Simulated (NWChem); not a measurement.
|  | SMILES | formula | geometry optimised at |
|---|---|---|---|
| A | C#C[Si](F)(F)F | C2HF3Si | PBE0/def2-SVP |
| B | F[Si@H](Cl)CN | CH5ClFNSi | B3LYP/6-31G* (spherical d) |
| C | II | I2 | PBE0-D3(BJ)/def2-TZVP |
| D | [O]=[Ca] | CaO | B3LYP/6-31G* (spherical d) |

**Question.** Rank by dipole moment, lowest first, as NWChem gives it at PBE/def2-SVP; def2 core potentials past Kr. Flexible species stand in one conformer each, which need not be the lowest.

**Answer.** C (0.00 D), B (1.51 D), A (2.51 D), D (7.91 D)
